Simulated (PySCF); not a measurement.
Two species compared at the same levels of theory.

First species: C₅H₆F₃P.
Atom-mapped SMILES: `[CH3:1][CH2:2][C:3]1=[C:4]([C:5]([F:6])([F:7])[F:8])[PH:9]1` (hydrogens: H10, H11, H12 on C1; H13, H14 on C2; H15 on P9)

Second species: C₆H₆F₂.
SMILES: `C=C/C=C(/F)C(=C)F`

Levels: CAM-B3LYP/def2-SVPD for dipole moment, HOMO energy, LUMO energy, HOMO–LUMO gap, static isotropic polarisability and electronic spatial extent ⟨r²⟩ about the centre of nuclear charge; TDDFT CAM-B3LYP/def2-SVPD for lowest singlet excitation; TDA CAM-B3LYP/def2-SVPD for lowest triplet excitation (Tamm–Dancoff); GFN2-xTB for rotational constant A and rotational constant C. Geometries: GFN2-xTB. Each structure is a single optimised conformer of the isolated species, non-relativistic unless stated. Electronic properties by PySCF.

Dipoles, sizes and rotational constants follow the conformer. The torsions of the flexible species, by atom-mapped SMILES:
- `[CH3:1][CH2:2][C:3]1=[C:4]([C:5]([F:6])([F:7])[F:8])[PH:9]1`: C1–C2–C3–C4 -1°, C3–C4–C5–F6 2°
- `[CH2:1]=[CH:2]/[CH:3]=[C:4](/[F:5])[C:6](=[CH2:7])[F:8]`: C1–C2–C3–C4 180°, C3–C4–C6–C7 180°

(1) Which of the two has the higher HOMO energy, and by how much?

(2) Which has the higher rotational constant A?

(3) Which of the two has the higher static isotropic polarisability, and by how much?

(4) Which of the two has the higher T1 energy, and by how much?

(5) Which of the two has the higher S1 energy, and by how much?

(6) Which of the two has the higher rotational constant C, and by how much?

(7) Which of the two has the higher ⟨r²⟩, and by how much?

(8) Which of the two has the higher HOMO–LUMO gap, and by how much?

Results:

(1) The second: -7.82 eV against -8.56 eV, a difference of 0.74 eV.

(2) The second: 3.486 GHz against 1.595 GHz, a difference of 1.891 GHz.

(3) The second: 88.7 au against 85.5 au, a difference of 3.2 au.

(4) The first: 3.93 eV against 2.56 eV, a difference of 1.37 eV.

(5) The first: 5.29 eV against 4.90 eV, a difference of 0.39 eV.

(6) The second: 0.990 GHz against 0.759 GHz, a difference of 0.231 GHz.

(7) The first: 1481 bohr² against 1109 bohr², a difference of 372 bohr².

(8) The first: 8.76 eV against 7.04 eV, a difference of 1.72 eV.

On the first: S1 lies 3.47 eV below the HOMO–LUMO gap; its leading configuration is HOMO→LUMO, weight 0.85. The polarisability is 12.67 Å³ as a volume (1 au = 0.148185 Å³), or 1.10 au for each of the 78 electrons.

On the second: The polarisability is 13.15 Å³ as a volume (1 au = 0.148185 Å³), or 1.48 au for each of the 60 electrons. A dipole of 0.29 D is allowed in Cs, and pure rotational transitions are dipole-allowed.

Cost: of two timed runs behind this (TDDFT CAM-B3LYP/def2-SVPD; inputs of 14 to 15 atoms), the shorter needed 38 s of wall time and the longer 51 s, on one thread (processor not recorded).
